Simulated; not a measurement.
`C=C(F)BC` + `N[SiH3]` → `CBN[SiH3]` + `C=CF` at 600 K and 1 bar (ligand exchange at a B–C bond).

Gas-phase electronic energies from the program, PBE0-D4/def2-TZVP geometries. CBS: MP2 limit from def2 TZ/QZ plus the TZ coupled-cluster correction, frozen cores. This one scheme is used for every species. Each species was taken in one conformer, which may not be the lowest.

```
    species  CCSD(T)/CBS energy (Eh)  H − E (kJ/mol)  S (J/(mol·K))
 `C=C(F)BC`               -242.32614           277.5          414.8
  `N[SiH3]`               -346.80422           170.6          320.8
`CBN[SiH3]`               -411.50704           302.9          425.3
     `C=CF`               -177.66469           146.9          296.5
```

H − E and S are ideal-gas, rigid-rotor, harmonic terms from PBE0-D4/def2-TZVP, for one conformer and one mirror image of each species. 1 Eh = 2625.50 kJ/mol, R = 8.31446 J/(mol·K).

**Question.** By hand: ΔE, ΔH, ΔS and ΔG.

**Answer.** ΔE = (-411.50704) + (-177.66469) − (-242.32614) − (-346.80422) = -0.04137 Eh = -108.6 kJ/mol. Δ(H − E) = 302.9 + 146.9 − 277.5 − 170.6 = 1.7, so ΔH = -106.9 kJ/mol. ΔS = 425.3 + 296.5 − 414.8 − 320.8 = -13.8 J/(mol·K). ΔG = -106.9 − 600 × (-13.8)/1000 = -98.6 kJ/mol.

**Question.** By hand: the equilibrium constant, and the temperature at which ΔG would vanish if ΔH and ΔS stayed fixed.

**Answer.** log₁₀ K = −ΔG/(RT ln 10) = 8.6. ΔG = 0 at ΔH/ΔS = 7746 K, far beyond where these terms or the molecules hold.

The number of gas molecules stays the same, so ΔS is small and ΔH decides. A doubt of 5 kJ/mol in ΔE shifts log₁₀ K by 0.4 here. Other conformers and mirror images would add mixing entropy, several J/(mol·K) or more a flexible species. These are equilibria of isolated gas molecules and say nothing of rates. Largest T1 diagnostic: 0.012 (customary marks: 0.02 for closed shells, 0.045 for open ones).

Wall times of runs on species here (6 to 12 atoms): PBE0-D4/def2-TZVP relaxation (4 runs), 4 to 87 s each; PBE0-D4/def2-TZVP vibrational analysis (4 runs), 15 s to 2.7 min each. They ran on 2 to 4 threads of Arm Neoverse V2 or Intel Xeon 6975P-C (where recorded). Some hosts were shared with other jobs. The program was a development build.
